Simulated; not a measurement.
Program: an electronic-structure code.

input.yaml

```yaml
crystal:
  lattice:
    - [6.04, 0.0, 0.0]
    - [0.0, 9.06, 0.0]
    - [0.0, 0.0, 19.53]
  atoms:
    - { symbol: V, position: [0.25, 0.1666667, 0.0512033], spin: 1.5 }
    - { symbol: V, position: [0.75, 0.1666667, 0.0512033], spin: 1.5 }
    - { symbol: V, position: [0.25, 0.5, 0.0512033], spin: 1.5 }
    - { symbol: V, position: [0.75, 0.5, 0.0512033], spin: 1.5 }
    - { symbol: V, position: [0.25, 0.8333333, 0.0512033], spin: 1.5 }
    - { symbol: V, position: [0.75, 0.8333333, 0.0512033], spin: 1.5 }
    - { symbol: V, position: [0.0, 0.0, 0.1285202], spin: 1.5 }
    - { symbol: V, position: [0.5, 0.0, 0.1285202], spin: 1.5 }
    - { symbol: V, position: [0.0, 0.3333333, 0.1285202], spin: 1.5 }
    - { symbol: V, position: [0.5, 0.3333333, 0.1285202], spin: 1.5 }
    - { symbol: V, position: [0.0, 0.6666667, 0.1285202], spin: 1.5 }
    - { symbol: V, position: [0.5, 0.6666667, 0.1285202], spin: 1.5 }
    - { symbol: V, position: [0.25, 0.1666667, 0.2058372], spin: 1.5 }
    - { symbol: V, position: [0.75, 0.1666667, 0.2058372], spin: 1.5 }
    - { symbol: V, position: [0.25, 0.5, 0.2058372], spin: 1.5 }
    - { symbol: V, position: [0.75, 0.5, 0.2058372], spin: 1.5 }
    - { symbol: V, position: [0.25, 0.8333333, 0.2058372], spin: 1.5 }
    - { symbol: V, position: [0.75, 0.8333333, 0.2058372], spin: 1.5 }
    - { symbol: V, position: [0.0, 0.0, 0.2831541], spin: 1.5 }
    - { symbol: V, position: [0.5, 0.0, 0.2831541], spin: 1.5 }
    - { symbol: V, position: [0.0, 0.3333333, 0.2831541], spin: 1.5 }
    - { symbol: V, position: [0.5, 0.3333333, 0.2831541], spin: 1.5 }
    - { symbol: V, position: [0.0, 0.6666667, 0.2831541], spin: 1.5 }
    - { symbol: V, position: [0.5, 0.6666667, 0.2831541], spin: 1.5 }
    - { symbol: "N", position: [0.6601595, 0.4386277, 0.4758637] }
    - { symbol: O, position: [0.6601595, 0.4386277, 0.5362836] }
magnetization:
  spin_polarized: true
basis:
  ecutwfc: 420.0
kpoints:
  mp_grid: { grid: [2, 1, 1] }
hamiltonian:
  xc: pbe
  dispersion: d3bj
scf:
  occupations: { method: fermi_dirac, width: 0.1 }
  lower_state_search: "off"
  max_iter: 99
md:
  timestep: 10.0
  n_steps: 25
  ensemble: nve
  initial_velocities: zero
  seed: 733724
  initial_site_velocities:
    - { site: 24, velocity: [0.0, 0.0, -0.008019] }
    - { site: 25, velocity: [0.0, 0.0, -0.008019] }
  constraints: [{ sites: [0, 1, 2, 3, 4, 5] }]
```

Run as:

```bash
$ dft run input.yaml --threads 4 --pin off --max-ram 10240MiB --backend cpu --events-out ev --progress --plain --runs-dir out
```

Task: What happens when this is run, and what is wrong with the input?

Result: The time step is many times too long. The program accepted the input, but its numbers aren't properties of this system. The calculation hadn't finished when its time ran out.

```
md step     0: t =     0.00 fs  T =    38.7 K  F+E_penalty+E_count = -70838.15994558 eV  E_kin = 0.099990 eV  conserved = -70838.05995542 eV  (38 SCF iters)
[... lines left out ...]
Error: SIGTERM received: cancelled by the caller after 34 completed SCF iterations
```

Cost: the PBE-D3(BJ) dynamics run behind this (26 atoms in its input) was stopped at its time limit after 4 min of wall time on 4 threads of Intel Xeon Platinum 8375C (Ice Lake), with a peak memory of 3.7 GiB. The host was shared, so the time is rough. The program was a development build.
